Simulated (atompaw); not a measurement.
# Pseudopotential generation for Cr (Z = 24): PAW (atompaw), LDA (PW92), scalar-relativistic.

Input for atompaw 4.2.0.5:

```
Cr 24
LDA-PW scalarrelativistic loggrid 1500 logderivrange -2 5 176
4 4 3 0 0 0
4 0 1
4 1 0
3 2 5
0 0 0
c
c
c
v
c
c
v
v
2
3.00 2.90 2.95 2.80
y
0.2
n
y
1.35
n
y
0.3
n
custom rrkj vanderbiltortho besselshape
3 0.5 troulliermartins
3.00
3.00
3.00
3.00
1.80
1.80
PWSCFOUT
UPFDX 0.0125d0 UPFXMIN -7.d0 UPFZMESH 24.d0
END
```

Command:

```bash
atompaw < Cr.input > Cr.log
```

The program printed (summary file):

```
Completed calculations for Cr (AE)

 Exchange-correlation type: LDA, Perdew-Wang correlation

 Radial integration grid is logarithmic
 r0 =   3.4351539E-04 h =   8.2443693E-03   n =      1500 rmax =   8.0000000E+01

 Scalar relativistic calculation

 AEatom converged in  36 iterations
   nz     =  24.00
   delta  =       4.252974440915E-16

 All Electron Orbital energies:
  n  l      occupancy      energy
  1  0      2.0000000E+00 -4.3119490E+02
  2  0      2.0000000E+00 -4.8910683E+01
  3  0      2.0000000E+00 -5.4065624E+00
  4  0      1.0000000E+00 -3.0806667E-01
  2  1      6.0000000E+00 -4.1180838E+01
  3  1      6.0000000E+00 -3.3330709E+00
  4  1      0.0000000E+00 -7.9291264E-02
  3  2      5.0000000E+00 -2.2997103E-01

 Total energy
   Total                    :    -2096.96245713838834

 ---
 Completed calculations for Cr (SC)

 Exchange-correlation type: LDA, Perdew-Wang correlation

 Radial integration grid is logarithmic
 r0 =   3.4351539E-04 h =   8.2443693E-03   n =      1500 rmax =   8.0000000E+01

 Scalar relativistic calculation

 SCatom converged in   3 iterations
   nz     =  24.00
   delta  =       3.044038818137E-17

 Valence Electron Orbital energies:
  n  l      occupancy      energy
   4  0      1.0000000E+00 -3.0806667E-01
   4  1      0.0000000E+00 -7.9291267E-02
   3  2      5.0000000E+00 -2.2997103E-01

 Total energy
   Total                    :    -2096.96245713787994
   Valence                  :     -104.99611980395025

 PAW parameters:
       lmax =            2
         rc =    3.0061424621967801
        irc =         1102
   rc_shape =    2.9086131139067763
    rc_vloc =    2.9569757631778151
    rc_core =    2.8142475833923393
   Vloc: Norm-conserving Troullier-Martins with l= 3;e=   5.0000E-01
   Projector type: RRKJ pseudization + Vanderbilt ortho.
   Bessel compensation charge shape zeroed at   2.9086E+00

 Number of basis functions     6
 No.   n  nodes  l      Energy         Cp coeff         Occ
  1    4    3    0   -0.3080667E+00  0.2837309E+03  0.1000000E+01
  2  999    4    0    0.2000000E+00  0.2621084E+02  0.0000000E+00
  3    4    2    1   -0.7929127E-01  0.1913529E+03  0.0000000E+00
  4  999    3    1    0.1350000E+01  0.9874288E+00  0.0000000E+00
  5    3    0    2   -0.2299710E+00  0.3405428E+03  0.5000000E+01
  6  999    1    2    0.3000000E+00  0.1686745E+03  0.0000000E+00

 Eigenvalues of overlap operator (in the basis of projectors):
    1        5.58751362E-02
    2        1.16469226E-01
    3        1.84035431E+00
    4        9.90520915E+01
    5        1.72486457E+02
    6        3.56374284E+04

 Orbital leakage outside PAW augmentation regions
   orb  is_core?  %out_of_sphere
   1 0    T           0.00
   2 0    T           0.00
   3 0    T           0.01
   4 0    F          55.88
   2 1    T           0.00
   3 1    T           0.06
   4 1    F          83.68
   3 2    F           8.10

 Summary of PAW energies
   Total valence energy     :   -104.99612095968108
   Smooth energy            :      9.86942782388514
   One center               :   -114.86554878356621
   Smooth kinetic           :     13.05145021902415
   Vloc energy              :     -1.86798610125275
   Smooth exch-corr         :     -2.66904845452548
   One-center xc            :    -90.37204934083124
```

The run took about 3.6 s on one core of a shared server CPU.
